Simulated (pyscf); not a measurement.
Optimised with ωB97X-D3(BJ)/def2-SVP in PySCF. Correlated levels are frozen-core, on RHF or UHF. ΔMP2 is the change of the MP2 total energy from the triple- to the quadruple-zeta basis.

SMILES: [SiH]O[AsH2]
```xyz
6

Si     1.1238    -1.0931    -1.0576
O      0.9098     0.5038    -0.6492
As    -0.6397     1.2873    -0.1212
H     -0.3287    -1.5741    -0.7752
H     -0.6214     0.7693     1.3145
H      0.0092     2.6000     0.3007
```

Question: What is the homolytic dissociation enthalpy (298 K, CCSD(T)/def2-TZVPP + ΔMP2(QZVPP)) of the As–O bond of :HSi–O–AsH₂ [singlet], to [O=SiH]• + AsH₂•?

Answer: As–O to [O=SiH]• + AsH₂•: 45.6 kcal/mol. The bond is cut at oxygen, but [O=SiH]• is drawn with an Si=O double bond and the spin on silicon; how far the spin spreads was not checked. :HSi–O–AsH₂ [singlet] lies 17.1 kcal/mol over its isomer HO–Si:–AsH₂ [singlet], and others may lie lower still (electronic energy, ωB97M-D3(BJ)). The CCSD(T) − MP2 part came from the unnamed code, without density fitting, on the same reference. The frozen core leaves the outer d or s,p core shells of the metals and heavy elements correlated in the MP2 and CC values, and def2-TZVPP describes them poorly, which can shift differences by a few kcal/mol. Elements up to Kr have no core potential and no relativistic terms here.
